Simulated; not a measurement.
Reaction (substitution at a C–Si bond): `C=C[SiH2][SiH2]S` + `[OH][AlH][OH]` → `C=C[O][AlH][OH]` + `[SiH3][SiH2]S`

Program: an electronic-structure code. Geometries: PBE0-D4/def2-TZVP. ΔE: electronic, gas phase. CCSD(T)/CBS adds triple-zeta CCSD(T) − MP2 to the extrapolated MP2 energy (def2 sets, frozen cores). This one scheme is used for every species. Functionals use def2-TZVPP. B3LYP here is the variant with VWN-RPA as its local correlation; programs differ in this. One conformer a species, not always the lowest.

```json
{"level": "PBE-D4", "ΔE (kJ/mol)": "56.7"}
{"level": "r2SCAN-D4", "ΔE (kJ/mol)": "56.2"}
{"level": "B3LYP-D4", "ΔE (kJ/mol)": "55.8"}
{"level": "ωB97X-V", "ΔE (kJ/mol)": "54.2"}
{"level": "ωB97M-V", "ΔE (kJ/mol)": "59.6"}
{"level": "PBE0", "ΔE (kJ/mol)": "53.3"}
{"level": "HF/def2-TZVPP", "ΔE (kJ/mol)": "42.8"}
{"level": "CCSD(T)/def2-TZVPP", "ΔE (kJ/mol)": "62.1"}
```

(1) What does CCSD(T)/CBS give? (Best estimate.)

Largest T1 diagnostic among the species: 0.013.

Answers

(1) The program gave: +67.1 kJ/mol. The listed levels differ from it by -10.4, -10.9, -11.3, -12.9, -7.5, -13.8, -24.3, -5.0 kJ/mol.

In def2-TZVPP, CCSD(T) changes the Hartree–Fock value by +19.3 kJ/mol (the triples alone add +2.3 kJ/mol) and MP2 changes it by +27.9 kJ/mol. The D4 term adds +7.1 kJ/mol with B3LYP and +4.3 kJ/mol with PBE0; it sums over pairs of atoms, weighted by their polarisabilities, and B3LYP, whose exchange is more repulsive, gets the larger term.

CCSD(T)/CBS has its own doubt, a few kJ/mol and more with outer-core shells, so smaller differences from it don't rank the levels.

Wall times of runs on species here (6 to 13 atoms): PBE-D4/def2-TZVPP single point (4 runs), 0.45 to 3.6 s each; r2SCAN-D4/def2-TZVPP single point (4 runs), 0.75 to 7.5 s each; wB97M-V/def2-TZVPP single point (4 runs), 1.4 to 19 s each; CCSD(T)/def2-TZVPP single point (4 runs), 2.7 s to 5 min each. They ran on 2 to 4 threads of Arm Neoverse V1 or Intel Xeon 6975P-C. The hosts were shared, so the times are rough. The program was a development build.
